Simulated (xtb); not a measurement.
C$_{2}$H$_{3}$O$_{2}$, charge -1, singlet, from a rough starting geometry (a state made from the parent by changing its charge); GFN2-xTB run with xtb.

The xtb input:
```
$ xtb mol.xyz --gfn 2 --chrg -1 --opt vtight --json

# file mol.xyz
7

C     -0.69208659    -0.15099312     0.05293608
C      0.92198834     0.16424990     0.03258641
O      1.63680122    -0.81416731    -0.02622954
O      1.21290779     1.35712716     0.07756134
H     -1.08749530     0.11630005     0.95850026
H     -0.87456293    -1.19910127    -0.18065822
H     -1.15002571     0.47316446    -0.75998714
```

Question: Write the output that xtb gives for this input, abridged.

Answer: 
```
   ID    Z sym.   atoms
    1    6 C      1, 2
    2    8 O      3, 4
    3    1 H      5-7

           -------------------------------------------------
          |                Calculation Setup                |
           -------------------------------------------------

           -------------------------------------------------
          |                 G F N 2 - x T B                 |
           -------------------------------------------------

          ...................................................
          :                      SETUP                      :
          :.................................................:
          :  # basis functions                  19          :
          :  # atomic orbitals                  19          :
          :  # shells                           11          :
          :  # electrons                        24          :
          :  max. iterations                   250          :
          :  Hamiltonian                  GFN2-xTB          :
          :  restarted?                      false          :
          :  GBSA solvation                  false          :
          :  PC potential                    false          :
          :  electronic temp.          300.0000000     K    :
          :  accuracy                    1.0000000          :
          :  -> integral cutoff          0.2500000E+02      :
          :  -> integral neglect         0.1000000E-07      :
          :  -> SCF convergence          0.1000000E-05 Eh   :
          :  -> wf. convergence          0.1000000E-03 e    :
          :  Broyden damping             0.4000000          :
          :  net charge                         -1          :
          :  unpaired electrons                  0          :
          ...................................................

 iter      E             dE          RMSdq      gap      omega  full diag
   1    -14.2366321 -0.142366E+02  0.573E+00    6.09       0.0  T
   2    -14.2891354 -0.525033E-01  0.248E+00    5.33       1.0  T
   3    -14.2909031 -0.176772E-02  0.146E+00    5.67       1.0  T
   4    -14.2921840 -0.128089E-02  0.246E-01    5.45       1.0  T
   5    -14.2923412 -0.157222E-03  0.104E-01    5.50       1.0  T
   6    -14.2923413 -0.527225E-07  0.160E-02    5.50       2.4  T
   7    -14.2923426 -0.134080E-05  0.402E-03    5.50       9.4  T
   8    -14.2923426 -0.177620E-07  0.818E-04    5.50      46.2  T
   9    -14.2923426  0.866986E-10  0.370E-04    5.50     102.1  T

   *** convergence criteria satisfied after 9 iterations ***

         :::::::::::::::::::::::::::::::::::::::::::::::::::::
         ::                     SUMMARY                     ::
         :::::::::::::::::::::::::::::::::::::::::::::::::::::
         :: total energy             -14.161122768253 Eh    ::
         :: gradient norm              0.091943283433 Eh/a0 ::
         :: HOMO-LUMO gap              5.498194398347 eV    ::
         ::.................................................::
         :: SCC energy               -14.292342364247 Eh    ::
         :: -> isotropic ES            0.202896686584 Eh    ::
         :: -> anisotropic ES          0.004060082093 Eh    ::
         :: -> anisotropic XC         -0.001341896642 Eh    ::
         :: -> dispersion             -0.003154920811 Eh    ::
         :: repulsion energy           0.131219595994 Eh    ::
         :: add. restraining           0.000000000000 Eh    ::
         :: total charge              -1.000000000000 e     ::
         :::::::::::::::::::::::::::::::::::::::::::::::::::::

      -----------------------------------------------------------
     |                   =====================                   |
     |                        A N C O P T                        |
     |                   =====================                   |
     |               Approximate Normal Coordinate               |
     |                Rational Function Optimizer                |
[...]
 * total energy  :   -14.1611228 Eh     change       -0.2058798E-09 Eh
 * total energy  :   -14.1653696 Eh     change       -0.4246840E-02 Eh
 * total energy  :   -14.1656842 Eh     change       -0.3146089E-03 Eh
 * total energy  :   -14.1656534 Eh     change        0.3082530E-04 Eh
 * total energy  :   -14.1661350 Eh     change       -0.4815737E-03 Eh
 * total energy  :   -14.1661506 Eh     change       -0.1562896E-04 Eh
 * total energy  :   -14.1661561 Eh     change       -0.5525795E-05 Eh
 * total energy  :   -14.1661572 Eh     change       -0.1031118E-05 Eh
 * total energy  :   -14.1661575 Eh     change       -0.3451592E-06 Eh
 * total energy  :   -14.1661575 Eh     change       -0.1037338E-07 Eh
   *** GEOMETRY OPTIMIZATION CONVERGED AFTER 10 ITERATIONS ***
         :: total energy             -14.166157507461 Eh    ::
[...]
      -------------------------------------------------------------
         1        2.0000           -0.4589542             -12.4888
         2        2.0000           -0.4457816             -12.1303
         3        2.0000           -0.4137556             -11.2589
         4        2.0000           -0.3489085              -9.4943
         5        2.0000           -0.3180767              -8.6553
         6        2.0000           -0.3063580              -8.3364
         7        2.0000           -0.3054148              -8.3108
         8        2.0000           -0.2749701              -7.4823
         9        2.0000           -0.2671543              -7.2696
        10        2.0000           -0.1846833              -5.0255
        11        2.0000           -0.1694257              -4.6103
        12        2.0000           -0.1544224              -4.2020 (HOMO)
        13                          0.0416328               1.1329 (LUMO)
        14                          0.2946170               8.0169
        15                          0.3417013               9.2982
        16                          0.3830143              10.4223
        17                          0.3920308              10.6677
        18                          0.6331956              17.2301
        19                          0.8801324              23.9496
      -------------------------------------------------------------
                  HL-Gap            0.1960551 Eh            5.3349 eV
             Fermi-level           -0.0563948 Eh           -1.5346 eV

     #   Z          covCN         q      C6AA      α(0)
     1   6 C        3.742    -0.126    23.004     6.843
     2   6 C        2.678     0.368    20.768     7.457
     3   8 O        0.856    -0.605    26.252     6.869
     4   8 O        0.856    -0.607    26.297     6.875
     5   1 H        0.925    -0.010     3.242     2.816
     6   1 H        0.925    -0.009     3.212     2.803
     7   1 H        0.925    -0.010     3.230     2.811

 Mol. C6AA /au·bohr⁶  :        620.323653
 Mol. C8AA /au·bohr⁸  :      13158.547303
 Mol. α(0) /au        :         36.474237

Wiberg/Mayer (AO) data.
largest (>0.10) Wiberg bond orders for each atom

 ---------------------------------------------------------------------------
     #   Z sym  total        # sym  WBO       # sym  WBO       # sym  WBO
 ---------------------------------------------------------------------------
     1   6 C    3.969 --     6 H    0.993     7 H    0.988     5 H    0.985
                             2 C    0.884
     2   6 C    3.945 --     3 O    1.529     4 O    1.527     1 C    0.884
     3   8 O    1.834 --     2 C    1.529     4 O    0.230
     4   8 O    1.831 --     2 C    1.527     3 O    0.230
     5   1 H    1.000 --     1 C    0.985
     6   1 H    1.000 --     1 C    0.993
     7   1 H    1.000 --     1 C    0.988
 ---------------------------------------------------------------------------

Topologies differ in total number of bonds
Writing topology from bond orders to xtbtopo.mol

molecular dipole:
                 x           y           z       tot (Debye)
 q only:       -2.408      -0.453      -0.060
   full:       -2.750      -0.507      -0.055       7.108
molecular quadrupole (traceless):
                xx          xy          yy          xz          yz          zz
 q only:       -5.336      -0.688      -1.425      -0.154      -0.432       6.761
  q+dip:       -5.648      -0.567      -2.469      -0.181      -0.558       8.117
   full:       -6.017      -0.576      -2.700      -0.178      -0.599       8.717

optimized geometry written to: xtbopt.xyz

           -------------------------------------------------
          | TOTAL ENERGY              -14.166157507461 Eh   |
          | GRADIENT NORM               0.000022353499 Eh/α |
          | HOMO-LUMO GAP               5.334932162371 eV   |
           -------------------------------------------------

normal termination of xtb
```
